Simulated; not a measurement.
CH10B8N²⁺, that is [closo-2,10-CNB8]+ with one electron fewer. Charge 2, multiplicity 2. Geometry r2SCAN-D4/def2-SVP, that of the charge +1 singlet.

```xyz
20

B     0.9651    0.9712   -0.6868
C    -0.9779    0.4564    0.7841
B     0.7414    0.6587    1.1208
B     1.4019   -0.6130    0.0554
B     0.2655   -0.5230   -1.4142
B    -0.0397   -0.9115    1.1945
B    -0.1942    1.8129    0.2611
B    -1.2172   -0.8183   -0.3284
N     0.1567   -1.5751   -0.2175
B    -0.8555    0.7851   -0.9443
H     1.7956    1.5812   -1.2918
H    -1.8239    0.6547    1.4504
H     1.2055    1.0381    2.1544
H     2.4739   -1.1255    0.1198
H     0.4446   -0.9649   -2.5045
H    -0.2020   -1.6047    2.1462
H    -0.4545    2.9406    0.5314
H    -2.2183   -1.4452   -0.4613
H     0.2464   -2.5867   -0.3488
H    -1.7134    1.2690   -1.6205
```

At PBE-D4/def2-TZVP the gap within one spin of the charge 2 doublet nearly closes, so an electron or hole may be smeared out by delocalisation error.

Question: Estimate the α-spin orbital energies around the gap (eV) with PBE-D4/def2-TZVP, PBE0-D4/def2-TZVP, ωB97X-V/def2-TZVP.

Answer: 
```tsv
orbital	PBE-D4/def2-TZVP	PBE0-D4/def2-TZVP	ωB97X-V/def2-TZVP
HOMO−5	-19.33	-20.82	-23.39
HOMO−4	-18.66	-20.08	-22.66
HOMO−3	-18.55	-20.02	-22.41
HOMO−2	-18.55	-19.87	-22.13
HOMO−1	-18.36	-19.61	-22.00
HOMO	-18.06	-19.38	-21.69
LUMO	-13.10	-12.29	-10.16
LUMO+1	-12.76	-11.90	-9.76
LUMO+2	-9.91	-8.96	-6.89
LUMO+3	-9.04	-8.03	-5.90
LUMO+4	-8.99	-7.83	-5.66
LUMO+5	-8.75	-7.78	-5.48
β HOMO	-17.98	-19.26	-21.57
β LUMO	-17.94	-17.26	-15.33
```

Wall-clock times with 20 atoms in the input: PBE0-D4/def2-TZVP single point, 68 s; PBE-D4/def2-TZVP single point, 99 s; wB97X-V/def2-TZVP single point, 3.7 min. They ran on 6 threads of Intel Xeon at 2.5 GHz. Launch command: `dft run in.yaml --threads 6 --pin off --events-out ev --progress --plain --max-ram 7833MiB`. Each time covers all that its run computed. The hosts were shared, and the program was a development build.
